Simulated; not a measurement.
Program: an electronic-structure code. Geometries: PBE0-D4/def2-TZVP. ΔE: electronic, gas phase. CCSD(T)/CBS adds triple-zeta CCSD(T) − MP2 to the extrapolated MP2 energy (def2 sets, frozen cores). This one scheme is used for every species. Functionals use def2-TZVPP. HSE06 is defined as in plane-wave codes. Each species was taken in one conformer, which may not be the lowest.

Consider the substitution at a C–N bond: `NC1N[SiH2]1` + H₂S → `SC1N[SiH2]1` + NH₃.

| level | ΔE (eV) |
| --- | --- |
| revPBE-D4 | -0.25 |
| BLYP-D4 | -0.23 |
| B97M-V | -0.24 |
| HSE06-D4 | -0.24 |
| PBE | -0.23 |
| r2SCAN0 | -0.23 |
| HF/def2-SVP | 0.02 |
| HF/def2-QZVPP | -0.14 |

(1) What does CCSD(T)/CBS give? (Best estimate.)

Largest T1 diagnostic among the species: 0.013.

Answers

(1) The program gave: -0.27 eV. The listed levels differ from it by 0.02, 0.04, 0.03, 0.03, 0.04, 0.04, 0.29, 0.13 eV.

At CCSD(T), def2-SVP lies +0.22 eV from the extrapolated value and def2-TZVPP +0.05 eV. The D4 term adds −0.04 eV with B3LYP and −0.02 eV with PBE0; it sums over pairs of atoms, weighted by their polarisabilities, and B3LYP, whose exchange is more repulsive, gets the larger term.

B3LYP here is the variant with VWN-RPA as its local correlation; programs differ in this.

CCSD(T)/CBS has its own doubt, a few kJ/mol and more with outer-core shells, so smaller differences from it don't rank the levels.

Wall times of runs on species here (3 to 10 atoms): BLYP-D4/def2-TZVPP single point (4 runs), 0.2 to 3.1 s each; PBE0-D4/def2-TZVPP single point (4 runs), 0.25 to 4 s each; PBE0-D4/def2-TZVP relaxation (4 runs), 0.6 to 39 s each; PBE0-D4/def2-TZVP vibrational analysis (4 runs), 2.9 s to 2.7 min each. They ran on 2 threads of AMD EPYC 7R13 or Arm Neoverse V1 (where recorded). Some hosts were shared, so the times are rough. The program was a development build.
